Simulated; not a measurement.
Born–Oppenheimer molecular dynamics of H₆KNSi₂ (10 atoms, charge 0, multiplicity 1). It starts at the highest image of a converged band. Of that band: Neighbouring images differ by up to 2.2 eV, so the band resolves the path poorly. A vibrational analysis at the climbing image gives one clearly imaginary mode, 1563i cm⁻¹: a first-order saddle point.

The calculation used an electronic-structure code, RKS PBE0-D4/def2-SVP.

```yaml
ensemble: NVE (velocity Verlet)
time_step: 0.5 fs
steps_asked: 200
starting_velocities_drawn_for: 300 K
seed: 6503
```

Frames 1 fs apart, positions in Å.

Velocities at 35.0 fs (Å/ps):

```
Si -3.07 6.68 -1.43
N 1.40 -5.76 -0.61
Si 0.40 2.33 -1.40
K -1.05 -0.22 0.45
H 21.82 -69.80 44.18
H -2.36 -7.51 32.17
H 78.42 -63.84 6.63
H 13.84 -2.01 -14.12
H 2.94 2.56 4.21
H -18.93 -21.98 -3.27
```

```xyz
10
Properties=species:S:1:pos:R:3 time_fs=35.0 energy_less_start_eV=-0.852 T=1125
Si -0.123 1.264 -0.797
N -0.256 -0.293 -0.377
Si 0.369 -0.895 1.076
K -1.575 -1.070 -2.337
H -0.757 2.374 -2.018
H 0.050 2.320 0.211
H 0.738 1.383 -2.040
H 0.624 -2.440 1.007
H 1.683 -0.277 1.343
H -0.441 -0.686 2.271
10
Properties=species:S:1:pos:R:3 time_fs=36.0 energy_less_start_eV=-1.188 T=1448
Si -0.126 1.271 -0.799
N -0.255 -0.299 -0.378
Si 0.370 -0.893 1.074
K -1.576 -1.070 -2.337
H -0.742 2.298 -1.966
H 0.049 2.313 0.245
H 0.822 1.317 -2.030
H 0.637 -2.438 0.993
H 1.689 -0.274 1.348
H -0.463 -0.708 2.271
10
Properties=species:S:1:pos:R:3 time_fs=37.0 energy_less_start_eV=-1.489 T=1736
Si -0.129 1.280 -0.802
N -0.255 -0.307 -0.378
Si 0.370 -0.891 1.073
K -1.577 -1.070 -2.336
H -0.743 2.210 -1.902
H 0.050 2.307 0.281
H 0.916 1.250 -2.012
H 0.648 -2.428 0.979
H 1.698 -0.270 1.357
H -0.487 -0.729 2.277
10
Properties=species:S:1:pos:R:3 time_fs=38.0 energy_less_start_eV=-1.634 T=1876
Si -0.130 1.289 -0.806
N -0.256 -0.315 -0.379
Si 0.371 -0.890 1.071
K -1.578 -1.071 -2.336
H -0.761 2.115 -1.832
H 0.054 2.301 0.317
H 1.015 1.185 -1.983
H 0.656 -2.411 0.966
H 1.709 -0.266 1.369
H -0.513 -0.750 2.286
10
Properties=species:S:1:pos:R:3 time_fs=39.0 energy_less_start_eV=-1.565 T=1810
Si -0.130 1.298 -0.810
N -0.258 -0.323 -0.379
Si 0.372 -0.889 1.069
K -1.579 -1.071 -2.336
H -0.799 2.020 -1.765
H 0.059 2.293 0.350
H 1.112 1.125 -1.942
H 0.663 -2.388 0.953
H 1.720 -0.261 1.383
H -0.539 -0.770 2.296
10
Properties=species:S:1:pos:R:3 time_fs=40.0 energy_less_start_eV=-1.418 T=1673
Si -0.129 1.306 -0.813
N -0.262 -0.331 -0.380
Si 0.373 -0.888 1.067
K -1.581 -1.071 -2.336
H -0.864 1.937 -1.716
H 0.065 2.282 0.378
H 1.204 1.072 -1.890
H 0.670 -2.363 0.942
H 1.730 -0.258 1.399
H -0.561 -0.790 2.304
10
Properties=species:S:1:pos:R:3 time_fs=41.0 energy_less_start_eV=-1.433 T=1687
Si -0.126 1.314 -0.816
N -0.266 -0.338 -0.381
Si 0.374 -0.887 1.066
K -1.582 -1.072 -2.335
H -0.962 1.870 -1.693
H 0.072 2.269 0.398
H 1.285 1.030 -1.826
H 0.675 -2.338 0.931
H 1.735 -0.255 1.417
H -0.578 -0.809 2.309
10
Properties=species:S:1:pos:R:3 time_fs=42.0 energy_less_start_eV=-1.577 T=1822
Si -0.120 1.321 -0.818
N -0.272 -0.345 -0.382
Si 0.375 -0.887 1.065
K -1.583 -1.072 -2.335
H -1.089 1.819 -1.695
H 0.078 2.255 0.410
H 1.352 1.001 -1.753
H 0.682 -2.318 0.922
H 1.736 -0.253 1.437
H -0.590 -0.827 2.308
10
Properties=species:S:1:pos:R:3 time_fs=43.0 energy_less_start_eV=-1.624 T=1867
Si -0.113 1.327 -0.820
N -0.279 -0.351 -0.383
Si 0.376 -0.886 1.065
K -1.584 -1.073 -2.335
H -1.232 1.776 -1.711
H 0.083 2.239 0.412
H 1.403 0.987 -1.673
H 0.690 -2.305 0.913
H 1.731 -0.253 1.457
H -0.594 -0.844 2.303
10
Properties=species:S:1:pos:R:3 time_fs=44.0 energy_less_start_eV=-1.512 T=1761
Si -0.105 1.331 -0.821
N -0.286 -0.355 -0.385
Si 0.377 -0.885 1.064
K -1.585 -1.074 -2.335
H -1.376 1.735 -1.730
H 0.087 2.225 0.406
H 1.437 0.990 -1.586
H 0.699 -2.300 0.905
H 1.721 -0.253 1.478
H -0.592 -0.860 2.293
10
Properties=species:S:1:pos:R:3 time_fs=45.0 energy_less_start_eV=-1.324 T=1580
Si -0.097 1.335 -0.822
N -0.294 -0.359 -0.388
Si 0.378 -0.884 1.064
K -1.586 -1.074 -2.334
H -1.508 1.696 -1.744
H 0.088 2.213 0.392
H 1.451 1.008 -1.497
H 0.712 -2.305 0.898
H 1.706 -0.253 1.499
H -0.585 -0.875 2.279
10
Properties=species:S:1:pos:R:3 time_fs=46.0 energy_less_start_eV=-1.137 T=1399
Si -0.088 1.338 -0.823
N -0.302 -0.361 -0.390
Si 0.379 -0.884 1.064
K -1.587 -1.075 -2.334
H -1.620 1.656 -1.751
H 0.088 2.206 0.374
H 1.448 1.043 -1.407
H 0.726 -2.318 0.892
H 1.688 -0.253 1.520
H -0.572 -0.887 2.261
```

Of the whole run (100 fs, mean temperature of the second half 1410 K): The conserved energy stayed within 0.84 meV per atom of its start (net change -0.026 meV per atom), so the integration is sound. The system heated up, since it started high on the potential surface and ran downhill. A run of 0.1 ps of so small a system gives no equilibrium averages. The orbitals stay closed-shell, which can raise the energy where a bond breaks towards radicals; this wasn't checked here.

Run time: 8.8 min on 2 threads of Arm Neoverse V2, with other jobs on the host, peak memory 0.24 GiB.
